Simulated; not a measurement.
Born–Oppenheimer molecular dynamics of F5H3Si (9 atoms, charge 0, multiplicity 1). It starts at the highest image of a converged band. Of that band: Neighbouring images differ by up to 1.5 eV, so the band resolves the path poorly. A vibrational analysis at the climbing image gives one clearly imaginary mode, 964i cm⁻¹: a first-order saddle point.

Level of theory: RKS PBE0-D4/def2-SVP.

```
ensemble                      : NVE (velocity Verlet)
time step                     : 0.5 fs
steps asked                   : 200
starting velocities drawn for : 100 K
seed                          : 7700
```

First frame:

```xyz
9
Properties=species:S:1:pos:R:3
Si -0.517 0.731 -0.112
H -0.420 -0.525 0.918
F -0.970 0.263 -1.575
F -1.951 0.886 0.628
F -0.023 2.246 0.079
H 1.384 -0.872 -0.257
F 1.192 0.312 -0.475
H 0.194 -1.223 0.620
F 1.111 -1.818 0.175
```

**Question.** How far do the bonds stretch over the last three quarters of this one trajectory? (Pairs bonded in most of those frames.)

**Answer.** 
| bond | mean (Å) | spread (Å) | shortest | longest |
| --- | --- | --- | --- | --- |
| Si1–F3 | 1.594 | 0.009 | 1.57 | 1.61 |
| Si1–F4 | 1.603 | 0.025 | 1.56 | 1.65 |
| Si1–F5 | 1.598 | 0.012 | 1.58 | 1.62 |
| Si1–F7 | 1.618 | 0.023 | 1.59 | 1.69 |
| H2–H8 | 0.768 | 0.014 | 0.75 | 0.80 |
| H6–F9 | 0.928 | 0.006 | 0.92 | 0.95 |

Mean temperature of the second half: 1428 K. The conserved energy stayed within 0.018 meV per atom of its start (net change 0.0082 meV per atom), so the integration is sound. The system heated up, since it started high on the potential surface and ran downhill. A run of 0.1 ps of so small a system gives no equilibrium averages. The orbitals stay closed-shell, which can raise the energy where a bond breaks towards radicals; this wasn't checked here.

Run time: 6.2 min on 2 threads of Arm Neoverse V2, on a shared host, peak memory 0.22 GiB.
